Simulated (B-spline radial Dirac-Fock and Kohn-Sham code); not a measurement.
# Two-hole binding energies of Bh³³⁺

System: the Bh³³⁺ ion, configuration [Xe] 4f14 5d6 (predicted ground configuration).

Input of the calculation (task.json; shells as n, l, electrons):

```json
{"items": [{
  "Z": 107,
  "q": 33,
  "cfg": [[1, 0, 2], [2, 0, 2], [2, 1, 6], [3, 0, 2], [3, 1, 6], [3, 2, 10], [4, 0, 2], [4, 1, 6], [4, 2, 10], [4, 3, 14], [5, 0, 2], [5, 1, 6], [5, 2, 6]],
  "A": 270,
  "rrms": 5.9733,
  "do": ["binding", "quiet", "double"]
}]}
```

Command: `python xray_run.py task.json out`

Model: multi-electron Dirac-Fock with separately optimised hole states, Breit and Lamb-shift corrections added in first order. Program: a radial B-spline solver. U is the two-hole binding energy less the two single-hole energies, the effective repulsion of the holes after relaxation. Each two-hole energy is an average over J within one jj subconfiguration.

```
          holes  E(a) (eV)  E(b) (eV)  E(ab) (eV)  U (eV)
   1s⁻¹ 3p1/2⁻¹   169877.0     9557.8           ?       ?
   1s⁻¹ 3p3/2⁻¹   169877.0     7558.0    177652.7   217.7
   1s⁻¹ 3d3/2⁻¹   169877.0     6825.9    176915.6   212.7
   1s⁻¹ 3d5/2⁻¹   169877.0     6468.2    176541.6   196.4
           2s⁻²    34819.2    34819.2     70106.0   467.7
        2p1/2⁻²    33773.9    33773.9     68182.2   634.4
        2p3/2⁻²    25491.4    25491.4     51396.2   413.4
   2p1/2⁻¹ 3s⁻¹    33773.9    10040.7     44027.5   212.8
2p1/2⁻¹ 3p3/2⁻¹    33773.9     7558.0     41527.5   195.5
2p1/2⁻¹ 3d3/2⁻¹    33773.9     6825.9     40807.7   207.8
2p1/2⁻¹ 3d5/2⁻¹    33773.9     6468.2     40440.1   197.9
2p3/2⁻¹ 3d5/2⁻¹    25491.4     6468.2     32150.1   190.4
3p1/2⁻¹ 3p3/2⁻¹     9557.8     7558.0     17260.6   144.8
        5p1/2⁻²     1453.1     1453.1      2953.7    47.5
```

Question: Give the missing two-hole energy and U.

Answer: E(ab) = 179738.2 eV and U = 303.4 eV.
